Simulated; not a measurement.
Values are calculated unless marked as measured or tabulated.
All-electron atom: Al3+ in [Ne].

Code: a radial shooting solver on a logarithmic mesh with Libxc functionals. Model: scalar-relativistic Kohn-Sham, r2SCAN, spin-polarised, spherical densities, finite nucleus; meta-GGA in the generalised Kohn-Sham scheme; Fermi nuclear charge, rms radius 3.061 fm.

Energy parts (eV):
total: -6553.942
kinetic: 6567.629
electron-nucleus: -15325.631
Hartree: 2690.268
exchange-correlation: -486.207

Orbitals (lengths in bohr, moments of r in powers of bohr; <r^-3> diverges for s and p1/2; r(max) is where P^2 peaks; r(90%) holds 90 % of the orbital's charge):
orbital  occ.  eigenvalue (eV)  <r^-3>  r(90%)   r(max)
1s          2        -1556.823       -   0.215  0.07837
2s          2        -146.0783       -   0.981   0.4951
2p          6        -105.7401   36.18    1.00   0.4285

The highest occupied level is 2p at -105.74 eV. The density falls to 0.001 e/bohr^3 at r = 1.96 bohr. For comparison, the ionisation energy in NIST's Atomic Spectra Database is 119.99 eV (measured). In exact Kohn-Sham theory the highest level is minus the ionisation energy, but local and semilocal functionals leave it too shallow, through self-interaction and a potential that decays too fast; potentials with the right tail come closer. Summed over all electrons, <r^2> = 3.648 bohr^2, which gives a Langevin (diamagnetic) susceptibility term of -2.89 x 10^-6 cm^3/mol. The electron density at the nucleus is 1498 e/bohr^3 (large components only).

The calculation behind this took 0.14 s of wall time on one thread (processor not recorded).
